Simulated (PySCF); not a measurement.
# Dipole moment and polarisability of `CCN1[SiH2]N[Si@@H]1C`

Compound: C3H12N2Si2.
Structure used (GFN2-xTB), in Å, numbered top down from 1:
```
atom  x, y, z in Å
C1    -2.1661   -0.7942   -1.1054
C2    -1.2227    0.4075   -1.0355
N3    -0.3355    0.3503    0.0877
Si4   -0.5969    0.7444    1.7642
N5     0.9792    0.0414    1.9625
Si6    1.1707   -0.5050    0.3184
C7     2.6483    0.1861   -0.6357
H8    -2.7732   -0.8368   -0.2047
H9    -1.5875   -1.7118   -1.1742
H10   -2.8191   -0.7202   -1.9719
H11   -0.6288    0.4504   -1.9554
H12   -1.8167    1.3269   -0.9729
H13   -0.6717    2.1829    2.0061
H14   -1.6621    0.0040    2.4406
H15    1.5314   -0.1171    2.7834
H16    1.0772   -1.9656    0.1846
H17    2.7049    1.2669   -0.5582
H18    3.5756   -0.2274   -0.2537
H19    2.5833   -0.0733   -1.6872
```

Level: PBE0/def2-SVPD (PySCF), static field, nuclei fixed, core orbitals frozen in the response. The polarisability tensor in these axes (au):

```
x   107.02  -1.58  -2.12
y    -1.58  89.73   4.12
z    -2.12   4.12  99.85
```

Question: What are the eigenvalues, a third of the trace, and Δα (Δα² = ½Σ(αi − αj)² over the three pairs)?

Answer: Principal values 88.24, 100.36 and 108.01 au; mean 98.87 au = 14.65 Å³ = 16.30 × 10⁻⁴⁰ C²·m²/J; Δα = 17.27 au (17 % of the mean).

Question: What is the dipole moment, and where does it point?

Answer: (0.48, -0.03, -0.17) D, 0.51 D in size, pointing from the negative to the positive side. Measured along this direction, the outermost atoms are H8 and H14 at the negative end and H18 at the positive end.

Question: Find the Langevin capture rate constant for H3O+ (19.018 u) meeting this molecule (132.054 u), k = 2.342 × 10⁻⁹ cm³/s × √(α in Å³ / reduced mass in u).

Answer: The reduced mass is 16.62 u, so k = 2.20 × 10⁻⁹ cm³/s. The formula leaves out the permanent dipole, which adds to the capture rate.

Question: Give the principal axes and the span of the nuclei along them.

Answer: Largest value along (0.93, -0.15, -0.32), where the nuclei span 5.86 Å; middle along (0.35, 0.29, 0.89), 5.94 Å; least along (0.04, 0.94, -0.33), 3.36 Å. 

Question: How large is μ²/3kT at 350 K beside α?

Answer: In Gaussian units μ²/3kT = 1.80 Å³ against 14.65 Å³, a ratio of 0.12; the Debye molar polarisation (4π/3)N_A(α + μ²/3kT) is 41.5 cm³/mol, leaving out the vibrational part.

Question: Refractivity n − 1 of an ideal gas of it at 500 K and 1 atm, from the electronic α?

Answer: N = p/kT = 1.4678 × 10¹⁹ cm⁻³, so n − 1 = 2π × N × 14.65 × 10⁻²⁴ cm³ = 1351 × 10⁻⁶ at long wavelengths, for an ideal gas.

The structure is a single GFN2-xTB conformer in the gas phase; no vibrational or solvent corrections.

Cost: the TDDFT PBE0/def2-SVPD run behind this (19 atoms in its input) needed 27 s of wall time on one thread of AMD EPYC 9R14, with a peak memory of 0.98 GiB. The host was shared with other jobs, which can slow a run.
